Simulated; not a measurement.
Species: U VII. Configuration: [Rn]. Method: scalar-relativistic Kohn-Sham, r2SCAN, spin-polarised, spherical densities, finite nucleus; meta-GGA in the generalised Kohn-Sham scheme; Fermi nuclear charge, rms radius 5.8571 fm; computed with a radial shooting solver on a logarithmic mesh with Libxc functionals.

X-ray form factor f0, the Fourier transform of the density (f0(0) = 86):

| sin(theta)/lambda (1/angstrom) | f0 (electrons) |
|---|---|
| 0.05 | 85.266 |
| 0.1 | 83.180 |
| 0.15 | 80.054 |
| 0.2 | 76.299 |
| 0.25 | 72.310 |
| 0.3 | 68.387 |
| 0.4 | 61.330 |
| 0.5 | 55.427 |
| 0.6 | 50.356 |
| 0.8 | 41.900 |
| 1 | 35.355 |
| 1.25 | 29.136 |
| 1.5 | 24.259 |
| 2 | 17.611 |

Time and hardware: the calculation behind this took 0.23 s of wall time on one thread (processor not recorded).
